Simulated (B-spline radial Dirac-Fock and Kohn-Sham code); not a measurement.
How the binding energies of Bk⁶⁸⁺ add up

System: berkelium as Bk⁶⁸⁺, 1s2 2s2 2p6 3s2 3p6 3d10 4s1; nuclear rms radius 5.8153 fm (A = 247).

The run's input, task.json:

```json
{"items": [{
  "Z": 97,
  "q": 68,
  "cfg": [[1, 0, 2], [2, 0, 2], [2, 1, 6], [3, 0, 2], [3, 1, 6], [3, 2, 10], [4, 0, 1]],
  "A": 247,
  "rrms": 5.8153,
  "do": ["binding"]
}]}
```

Command: `python xray_run.py task.json out`

The computed values come from a radial finite-basis atomic code: Dirac-Fock ΔSCF + Breit + QED. Correlation and solid-state effects are left out. Energies are counted from the vacuum level. Subshells whose hole state is unreliable or did not converge are left out.

All terms are in eV, carry their sign (relaxation lowers the binding energy) and add up to the binding energy; ⟨r⟩ is the mean radius of the orbital in the initial state.

| subshell | −ε (Koopmans) | relaxation | Gaunt | retardation | QED | binding energy | ⟨r⟩ (bohr) |
| --- | --- | --- | --- | --- | --- | --- | --- |
| K (1s) | 137130.9 | -63.43 | -636.49 | 61.17 | -310.70 | 136181.5 | 0.013 |
| L1 (2s) | 29930.1 | -23.50 | -81.59 | 6.53 | -53.71 | 29777.8 | 0.052 |
| L2 (2p1/2) | 29065.6 | -26.97 | -135.63 | 12.22 | -5.90 | 28909.3 | 0.042 |
| L3 (2p3/2) | 24034.9 | -20.88 | -84.00 | 20.50 | -7.58 | 23943.0 | 0.053 |
| M2 (3p1/2) | 10449.6 | -4.47 | -30.43 | 2.43 | -2.00 | 10415.1 | 0.124 |
| M3 (3p3/2) | 9207.5 | -3.14 | -18.81 | 4.76 | -2.34 | 9187.9 | 0.142 |
| M4 (3d3/2) | 8643.4 | -4.70 | -14.56 | 1.59 | 0.64 | 8626.4 | 0.122 |
| M5 (3d5/2) | 8396.8 | -4.10 | -10.75 | 1.74 | 0.06 | 8383.7 | 0.127 |
| N1 (4s) | 5373.7 | -0.30 | -6.91 | 0.80 | -4.62 | 5362.7 | 0.263 |

For the deepest level, K (1s), the Breit terms make up -0.422 % of the binding energy, QED -0.228 % and orbital relaxation -0.047 %.

Spin-orbit splittings: 2p 4966.3 eV, 3p 1227.2 eV, 3d 242.7 eV.

Going to the tabulated ground configuration of the next ion removes an electron from N1 (4s), computed at 5362.7 eV. NIST lists 5360 ± 50 eV as the ionisation energy of this species (theoretical), -2.66 eV from the computed value, within the stated uncertainty.
